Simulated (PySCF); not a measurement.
## Polarisability and C₆ of Po⁻ (polonium, charge -1)

[Xe] 4f14 5d10 6s2 6p5, 2P determinant. All numbers are calculated (PySCF 2.14, a scalar-relativistic core potential, in def2-QZVPPD with the def2 core potential (60 electrons)). Coupled (time-dependent) response in atomic units; α is the mean over directions.

```
method  mean α (bohr³)         α xx, yy, zz  C₆ (like pair)  S(−4)
M06-2X           102.1  80.80, 112.7, 112.7            1640   3744
```

S(−4) is the Cauchy moment in α(ω) = α(0) + S(−4) ω² + …

Spin-orbit coupling is absent.

α(iu) at M06-2X:

```tsv
u (hartree)	α(iu) (bohr³)
0	102.1
0.0500	93.95
0.100	78.14
0.200	51.36
0.300	35.25
0.500	19.56
0.750	11.55
1.00	7.845
1.50	4.537
2.00	3.064
3.00	1.719
5.00	0.7703
```

For an ion, C₆ is the dispersion term alone; charge-induced terms of lower order in 1/R come first.

The components differ because the open shell of this determinant is not spherical; for a pure term their mean is the scalar polarisability.

Energies and moments cover only the electrons outside the core potential. Spin-orbit coupling, absent here, splits the open shell strongly.

The PySCF run behind this took 3.1 min (wall time) on one thread of Arm Neoverse V1. The host was shared with other jobs, which can slow a run. Work shared with other runs, such as the integrals, isn't counted.
